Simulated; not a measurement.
## Ligand exchange: GeH3Br + AuF → GeH3F + AuBr

Species: GeH3Br `[GeH3][Br]`, singlet; AuF, singlet; GeH3F (fluorogermane) `[F][GeH3]`, singlet; AuBr, singlet. The partners trade Br for F: Ge–Br and Au–F bonds give way to Ge–F and Au–Br.

Shapes, held fixed at every level: PBE0-D4/def2-TZVP. Programs: an electronic-structure code. The zero-point and thermal change to 298 K, harmonic and unscaled (PBE0-D4/def2-TZVP), is +1.4 kJ/mol.

| level | kind | ΔH(298 K) (kJ/mol) | less CCSD(T)/def2-TZVPP | core time (sum over the molecules) |
| --- | --- | --- | --- | --- |
| HF/def2-SVP | Hartree–Fock | -161.0 | -10.6 | – |
| PBE-D4/def2-TZVPP | GGA | -132.6 | +17.8 | 9.8 s |
| BHLYP-D4/def2-TZVPP | global hybrid | -153.2 | -2.8 | 10 s |
| PBE0-D4/def2-TZVPP | global hybrid | -143.5 | +6.9 | 9.6 s |
| r2SCAN0-D4/def2-TZVPP | global hybrid | -149.7 | +0.7 | 18 s |
| wB97M-V/def2-TZVPP | range-separated hybrid | -141.4 | +9.0 | 41 s |
| MP2/def2-SVP | perturbation theory | -166.0 | -15.6 | – |
| CCSD(T)/def2-TZVPP | coupled cluster or CI | -150.4 | 0.0 | 82 s |

The highest level, CCSD(T)/def2-TZVPP, gives ΔH(298 K) = -150.4 kJ/mol; the levels span -166.0 to -132.6. The column of differences is taken from that level and isn't an error. No measured value is set beside it here. For atoms past krypton def2 sets carry core potentials with scalar relativity. Relativity is left out for Br, Ge. Outer-core shells of Au, Br, Ge are correlated, in sets that cover them unevenly. Core time is wall time times threads, on shared x86 and Arm servers, and rough.

Timing: 32 timed runs behind this (inputs of 2 to 5 atoms) needed 0.65 to 36 s of wall time each (median 1.7 s), on 2 to 4 threads of Arm Neoverse V2 (where recorded). For example: PBE0-D4/def2-TZVPP single point (4 runs), 0.7 to 1.6 s each; PBE0-D4/def2-TZVP vibrational analysis (4 runs), 6.5 to 36 s each. Each time covers all that its run computed. Some hosts were shared, so the times are rough. The program was a development build.
